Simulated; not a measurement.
Reactions of C$_{3}$H$_{5}$ClFIn, SMILES `C=C[CH2][In]([F])[Cl]`.

Computed with an electronic-structure code on PBE0-D4/def2-TZVP structures; ΔE is electronic, products minus reactants. CBS: MP2 limit from def2 TZ/QZ plus the TZ coupled-cluster correction, frozen cores. This one scheme is used for every species, atoms too. For atomizations the MP2-based limit and the directly extrapolated one differ by several kJ/mol either way, and by 10 to 25 for some Ge, Se and Sn compounds, so smaller differences from it don't rank the levels. No spin–orbit coupling; open shells (•) take unrestricted orbitals. Spin–orbit coupling would lower the free atoms: a little for C, Cl, F; strongly for In. def2 core potentials past Kr. For In, Se outer-core shells are correlated without core-valence functions, so the limit isn't a true one: a few kJ/mol of doubt a bond, and 10 to 20 or more in all where bonds break to atoms. Scalar relativity is left out up to krypton. One conformer a species, not always the lowest.

(1) Order these by ΔE at CCSD(T)/CBS, lowest first. (Best estimate.)
A. `C=C[CH2][In]([F])[Cl]` + `C=CS` → `C=CCSC=C` + `[F][InH][Cl]`
B. `C=C[CH2][In]([F])[Cl]` + CH₃OH → `C[O][In]([F])[Cl]` + `C=CC`
C. `C=C[CH2][In]([F])[Cl]` + H₂Se → `[F][In]([Cl])[SeH]` + `C=CC`
D. `C=C[CH2][In]([F])[Cl]` → 3 C• + Cl• + F• + 5 H• + In•
E. `C=C[CH2][In]([F])[Cl]` + `O[SiH3]` → `[F][In]([Cl])[O][SiH3]` + `C=CC`

Largest T1 diagnostic: 0.016, for `C[O][In]([F])[Cl]`.

Answers

(1) C (-112.7 kJ/mol), E (-34.4 kJ/mol), B (-14.9 kJ/mol), A (+29.8 kJ/mol), D (+4133.4 kJ/mol).

Wall times of runs on species here (3 to 14 atoms): PBE0-D4/def2-TZVP relaxation (11 runs), 3.7 to 96 s each on 2 to 4 threads, plus one NVIDIA H100 GPU for 2 of the runs; PBE0-D4/def2-TZVP vibrational analysis (10 runs), 4.5 s to 2.3 min each on 2 to 4 threads, plus one NVIDIA H100 GPU for one of the runs. They ran on various AMD EPYC, Arm Neoverse and Intel Xeon processors (where recorded). Some hosts and some GPUs were shared, so the times are rough. The program was a development build.
